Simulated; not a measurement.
Born–Oppenheimer molecular dynamics of C2H7As (10 atoms, charge 0, multiplicity 1). It starts at the highest image of a converged band. Of that band: Neighbouring images differ by up to 2.1 eV, so the band resolves the path poorly. A vibrational analysis at the climbing image gives one clearly imaginary mode, 1074i cm⁻¹: a first-order saddle point.

The calculation used an electronic-structure code, RKS B3LYP/def2-mTZVP.

```yaml
ensemble: NVE (velocity Verlet)
time_step: 0.5 fs
steps_asked: 200
starting_velocities_drawn_for: 100 K
seed: 11806
```

First frame:

```xyz
10
Properties=species:S:1:pos:R:3
C -1.030 0.733 -0.733
As 0.544 -0.419 -0.523
C 0.877 -0.627 1.294
H -1.871 0.295 -0.200
H -1.270 0.830 -1.792
H -0.822 1.723 -0.331
H 1.507 0.503 -1.414
H -0.201 -1.685 0.146
H 1.345 -1.571 1.535
H 1.005 0.167 2.023
```

(1) What does the run give?

(2) What happens to the structure?

(3) How do temperature and energy run in time?

## Answers

(1) The run went to its last step.

```
steps done                                               : 200
time covered                                             : 100 fs
mean temperature over the second half                    : 680 K
spread of the potential energy over the second half      : 28.6 meV per atom
mean potential energy of the second half above the start : -60.0 meV per atom
```

The conserved energy stayed within 0.14 meV per atom of its start (net change 0.021 meV per atom), so the integration is sound. The kinetic energy rose, since the run started high on the potential surface and went downhill. A run of 0.1 ps of so small a system gives no equilibrium averages. The orbitals stay closed-shell, which can raise the energy where a bond breaks towards radicals; this wasn't checked here.

(2) Between its relaxed ends the band would form As2–H8 and break C3–H8. These pairs go: As2–H8 1.61 → 1.56 Å, C3–H8 1.90 → 2.71 Å. In the last frame they stand as after the step (other bonds may differ from the relaxed reactants and products). It ends as one piece, C2H7As. Pairs count as bonded within 1.25 times the sum of covalent radii (0.12 Å more for H–H). The details hang on the random start.

(3) 
```csv
time (fs),T (K),potential energy less start (eV),conserved less start (meV/atom)
0.0,100,0.000,0.00
3.0,57,0.044,0.05
6.0,60,0.041,0.02
9.0,73,0.028,0.04
12.0,107,-0.006,0.04
15.0,190,-0.092,0.06
18.0,419,-0.329,0.07
21.0,835,-0.759,0.01
24.0,1237,-1.177,-0.07
27.0,1269,-1.210,-0.13
30.0,811,-0.735,0.00
33.0,381,-0.290,0.05
36.0,327,-0.234,0.08
39.0,734,-0.656,-0.02
42.0,1122,-1.058,-0.13
45.0,983,-0.914,-0.03
48.0,650,-0.568,0.02
51.0,409,-0.319,0.04
54.0,314,-0.221,0.04
57.0,398,-0.308,0.04
60.0,618,-0.536,0.00
63.0,831,-0.755,0.03
66.0,1122,-1.057,-0.02
69.0,1278,-1.219,-0.11
72.0,1003,-0.934,-0.03
75.0,634,-0.552,0.01
78.0,433,-0.344,0.04
81.0,530,-0.444,0.02
84.0,818,-0.743,-0.05
87.0,929,-0.858,-0.07
90.0,773,-0.696,0.00
93.0,588,-0.505,-0.01
96.0,405,-0.315,0.05
99.0,433,-0.344,0.03
```

Time of the run: 11 min on 2 threads of Intel(R) Xeon(R) Platinum 8259CL CPU @ 2.50GHz (Skylake/Cascade Lake), on a shared host, peak memory 0.23 GiB.
